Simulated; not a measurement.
Neutral copernicium, configuration [Rn] 5f14 6d9.5 7s2 7d0.5 (fractional occupations, a model configuration).

All-electron calculation, scalar-relativistic Kohn-Sham, exchange-only LDA, spin-unpolarised, spherical densities, finite nucleus; Fermi nuclear charge, rms radius 6.07 fm (estimated from 0.836 A^(1/3) + 0.57 fm). Program: a radial shooting solver on a logarithmic mesh with Libxc functionals.

Energy parts (Ry):
total: -93748.7848
kinetic: 124015.2099
electron-nucleus: -249854.9951
Hartree: 33387.4892
exchange: -1296.4888

Orbitals (lengths in bohr, moments of r in powers of bohr; r(90%) holds 90 % of the orbital's charge):
orbital  occ.  eigenvalue (Ry)      <r^2>  r(90%)      <r^4>
1s          2        -14112.45  0.0001408  0.0187  6.236e-08
2s          2        -2872.550   0.002047  0.0653  7.589e-06
2p          6        -2159.715   0.002132  0.0685  9.219e-06
3s          2        -769.4669    0.01333   0.159  0.0002705
3p          6        -579.3149    0.01601   0.176  0.0004019
3d         10        -463.5763    0.01369   0.167  0.0003247
4s          2        -219.3685    0.05956   0.328   0.005053
4p          6        -157.8396    0.07552   0.371   0.008230
4d         10        -113.8393    0.08149   0.392    0.01002
4f         14        -72.94883    0.07365   0.384   0.009108
5s          2        -56.73874     0.2294   0.637    0.07289
5p          6        -36.20493     0.3088   0.742     0.1340
5d         10        -20.19186     0.3972   0.853     0.2308
5f         14         -5.56896     0.5861    1.07     0.5758
6s          2        -10.23631     0.9565    1.30      1.282
6p          6         -4.74885      1.519    1.66      3.362
6d        9.5         -0.82173      3.464    2.62      21.51
7s          2         -0.87946      6.516    3.51      66.21
7d        0.5         -0.01552      414.2    28.2     264600

The highest occupied level is 7d at -0.211 eV. Summed over all electrons, <r^2> = 281.3 bohr^2, which gives a Langevin (diamagnetic) susceptibility term of -223 x 10^-6 cm^3/mol. The electron density at the nucleus is 4.034e+07 e/bohr^3 (large components only).

Time and hardware: the calculation behind this took 0.22 s on one thread (processor not recorded).
